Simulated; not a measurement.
Polarisabilities and homonuclear dispersion coefficients (atomic units). Code: a radial shooting solver on a logarithmic mesh with Libxc functionals. Model: scalar-relativistic Kohn-Sham, exchange-only LDA, spin-polarised, spherical densities, finite nucleus; open shells are filled with parallel spins first (spin-orbit coupling, left out, can overturn this in heavy ions); Fermi nuclear charge, rms radius of each element as measured or else 0.836 A^(1/3) + 0.57 fm. Response by self-consistent Sternheimer equations with the Hartree and adiabatic exchange-only LDA kernel, the relativistic mass of each level held fixed and spin-orbit coupling left out. For heavy and open-shell atoms this level of theory can miss by tens of per cent. "Uncoupled" leaves out the induced potential. Quadrupole and octupole values are given only where no p, d or f shell is open.

Pa3+: configuration [Rn] 5f2; alpha1 (bohr^3) 13.42; alpha1, uncoupled 28.82; C6 83.94
Ge3+: configuration [Ar] 3d10 4s1; alpha1 (bohr^3) 5.821; alpha1, uncoupled 7.803; alpha2 (bohr^5) 11.35; alpha3 (bohr^7) 49.69; C6 14.20; C8 177.7
Am+: configuration [Rn] 5f7 7s1; alpha1 (bohr^3) 60.78; alpha1, uncoupled 116.3
Md+: configuration [Rn] 5f13 7s1; alpha1 (bohr^3) 47.33; alpha1, uncoupled 76.38; C6 401.6
C: configuration [He] 2s2 2p2; alpha1 (bohr^3) 14.87; alpha1, uncoupled 19.54; C6 61.78; recommended alpha1 11.3 +/- 0.4

Recommended values: Schwerdtfeger and Nagle, table of static dipole polarisabilities (2023 update), measured or computed.

Time and hardware: 5 timed runs behind this took 0.34 to 7.8 s of wall time each (median 3.6 s), on one thread (processor not recorded).
